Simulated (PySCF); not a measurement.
Order these species by their calculated properties.

Each SMILES stands for a single optimised conformer of the isolated species, non-relativistic unless stated. Electronic properties by PySCF.

The conformers computed, where there is a choice (atom-mapped SMILES and torsion angles):
- `[CH3:1]/[C:2](=[CH:3]/[CH2:4][CH:5]1[CH2:6][CH2:7]1)[CH:8]([Cl:9])[Cl:10]`: C2–C3–C4–C5 104°, C3–C4–C5–C6 -155°, C1–C2–C8–Cl9 64°
- `[CH3:1]/[N:2]=[CH:3]/[C@@H:4]1[CH2:5][C@:6]1([F:7])[CH:8]([F:9])[F:10]`: N2–C3–C4–C5 -151°, C5–C6–C8–F9 -1°
- `[CH3:1][NH:2][C@H:3]([CH3:4])[C:5]([F:6])=[C:7]([F:8])[F:9]`: C1–N2–C3–C4 -173°, N2–C3–C5–F6 64°
- `[CH3:1][c:2]1[cH:3][cH:4][cH:5][c:6]([P@:7]([CH3:8])(=[O:9])[O-:10])[cH:11]1`: C5–C6–P7–C8 90°
- `[CH3:1][CH2:2][CH2:3][C@@H:4]1[N:5]=[C:6]1[C:7]([F:8])([F:9])[F:10]`: C1–C2–C3–C4 -178°, C2–C3–C4–N5 33°, N5–C6–C7–F8 -3°

The conformers of `CC[N+]1(C)CCCCC1`, `FC(F)(F)C1=NCCCC1` and `CC(=S)C1=C[C@@H](F)COC1` aren't listed.

**Question.** Rank by HOMO–LUMO gap, lowest first (PBE0/pcSseg-1 at GFN2-xTB geometries).
A. `CC(=S)C1=C[C@@H](F)COC1`
B. `CC[N+]1(C)CCCCC1`
C. `C/C(=C/CC1CC1)C(Cl)Cl`
D. `C(C#CN=C=S)#C`
E. `CN[C@H](C)C(F)=C(F)F`
F. `FC(F)(F)C1=NCCCC1`
G. `C/N=C/[C@@H]1C[C@]1(F)C(F)F`

**Answer.** A (3.73 eV), D (5.03 eV), F (6.74 eV), C (6.93 eV), G (7.12 eV), E (7.44 eV), B (10.38 eV).

**Question.** Give the two extremes of that set in kcal/mol.

**Answer.** `CC(=S)C1=C[C@@H](F)COC1`: 86 kcal/mol; `CC[N+]1(C)CCCCC1`: 239 kcal/mol.

**Question.** Rank by smallest rotational constant, highest first (GFN2-xTB).
A. `CC1=CC([P@](C)(=O)[O-])=CC=C1`
B. `C#CC#CN=C=S`
C. `CCC[C@@H]1N=C1C(F)(F)F`
D. `C/N=C/[C@@H]1C[C@]1(F)C(F)F`
E. `CN[C@H](C)C(F)=C(F)F`

**Answer.** E (0.994 GHz), D (0.758 GHz), C (0.678 GHz), B (0.604 GHz), A (0.541 GHz).

**Question.** Rank by dipole moment, highest first (PBE0/pcSseg-1 at GFN2-xTB geometries).
A. `C/N=C/[C@@H]1C[C@]1(F)C(F)F`
B. `CCC[C@@H]1N=C1C(F)(F)F`
C. `C#CC#CN=C=S`
D. `CN[C@H](C)C(F)=C(F)F`
E. `C1CC1C/C=C(\C(Cl)Cl)C`

**Answer.** E (2.61 D), B (2.12 D), A (1.60 D), D (1.12 D), C (0.92 D).

**Question.** Give the two extremes of that set in atomic units.

**Answer.** `C#CC#CN=C=S`: 0.36 au; `C/C(=C/CC1CC1)C(Cl)Cl`: 1.03 au.

**Question.** Rank by HOMO energy, lowest first (PBE0/pcSseg-1 at GFN2-xTB geometries).
A. `N(C)[C@@H](C(=C(F)F)F)C`
B. `FC(F)(F)C1=N[C@H]1CCC`
C. `C#CC#CN=C=S`
D. `FC(F)(F)C1=NCCCC1`
E. `CC[N+]1(C)CCCCC1`

**Answer.** E (-13.39 eV), B (-8.22 eV), D (-7.46 eV), C (-7.10 eV), A (-6.76 eV).

**Question.** Give the two extremes of that set in hartree.

**Answer.** `CC[N+]1(C)CCCCC1`: -0.492 Eh; `CN[C@H](C)C(F)=C(F)F`: -0.249 Eh.

Cost: 9 timed runs behind this (PBE0/pcSseg-1 NMR shielding; inputs of 8 to 27 atoms) took 11 s to 2.3 min of wall time each (median 72 s), on one thread of various Arm Neoverse and Intel Xeon processors (where recorded). Some hosts were shared with other jobs.
